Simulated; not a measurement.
Gas-phase electronic energies from the program, PBE0-D4/def2-TZVP geometries. CBS: MP2 limit from def2 TZ/QZ plus the TZ coupled-cluster correction, frozen cores. Functionals use def2-TZVPP. B3LYP here is the variant with VWN-RPA as its local correlation; programs differ in this. For Ga outer-core shells are correlated without core-valence functions, which leaves a few kJ/mol of doubt a bond. Scalar relativity is left out up to krypton. Each species was taken in one conformer, which may not be the lowest.

Reaction (ligand exchange at the Si–N bond): `C[N]([SiH3])[GaH2]` + `[OH][Ga]([F])[F]` → `[F][Ga]([F])[O][SiH3]` + `C[NH][GaH2]`

Problem. Is it downhill or uphill in electronic energy at CCSD(T)/CBS, and by how much? (Estimate.)

Solution. The program gave: Downhill: ΔE = -43.8 kJ/mol.

Problem. What do these levels give: LDA (SPW92), PBE, B3LYP, LC-ωPBE, HF/def2-QZVPP, MP2/def2-QZVPP? (Estimate.)

Solution. The program gave: LDA (SPW92) -35.3, PBE -40.7, B3LYP -53.1, LC-ωPBE -47.5, HF/def2-QZVPP -68.8, MP2/def2-QZVPP -41.8 kJ/mol.

Largest T1 diagnostic among the species: 0.015.

In def2-TZVPP, CCSD(T) changes the Hartree–Fock value by +23.5 kJ/mol (the triples alone add +3.7 kJ/mol) and MP2 changes it by +26.1 kJ/mol. The D4 term adds +7.3 kJ/mol with B3LYP and +3.9 kJ/mol with PBE0; it sums over pairs of atoms, weighted by their polarisabilities, and B3LYP, whose exchange is more repulsive, gets the larger term. Leaving LDA and LC-ωPBE aside and taking each functional with its dispersion term where it has one, the values, not all of them listed here, spread over 19.8 kJ/mol, from BHLYP-D4 to revPBE-D4. LDA lies +5.4 kJ/mol from PBE without D4.

Wall-clock times of runs on species here (5 to 12 atoms): revPBE-D4/def2-TZVPP single point (4 runs), 0.9 to 2.3 s each; LC-wPBE/def2-TZVPP single point (4 runs), 1.1 to 3.5 s each; PBE0-D4/def2-TZVPP single point (4 runs), 1.1 to 4.2 s each; MP2/def2-QZVPP single point (3 runs), 6.5 to 39 s each; PBE0-D4/def2-TZVP relaxation (4 runs), 11 to 30 s each; CCSD(T)/def2-TZVPP single point (4 runs), 27 s to 3.5 min each. They ran on 4 threads of Arm Neoverse V1 or Arm Neoverse V2. The hosts were shared, and the program was a development build.
